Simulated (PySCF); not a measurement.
## How the electrostatic solvation energy scales with the dielectric constant

System: 4-chlorophenyl cation (C₆H₄Cl, SMILES of the parent radical Clc1cc[c]cc1), charge +1, singlet, geometry from GFN2-xTB (a state made from the parent by changing its charge). Level: HF/6-31G (PySCF). Sums are taken with unrounded values, so a last digit can differ.

IEF-PCM at a fixed geometry gives E(solvent) - E(gas) = -59.60 kcal/mol in dimethylsulfoxide (ε = 46.826). Other solvents: methanol (ε = 32.613), dichloromethane (ε = 8.93), toluene (ε = 2.3741).

**Question.** Estimate the other solvents by scaling with f(ε) = 1 - 1/ε (Born, for a charge).

**Answer.** f = 0.9786 for dimethylsulfoxide; each estimate is -59.60 × f(ε)/0.9786.
| solvent | f(ε) | estimate (kcal/mol) | IEF-PCM run (kcal/mol) |
|---|---|---|---|
| methanol | 0.9693 | -59.04 | -59.00 |
| dichloromethane | 0.8880 | -54.09 | -53.78 |
| toluene | 0.5788 | -35.25 | -34.48 |
A sphere with this energy has the Born radius q²f/(2|ΔE|) = 2.73 Å. Cavity and dispersion terms are in neither column.
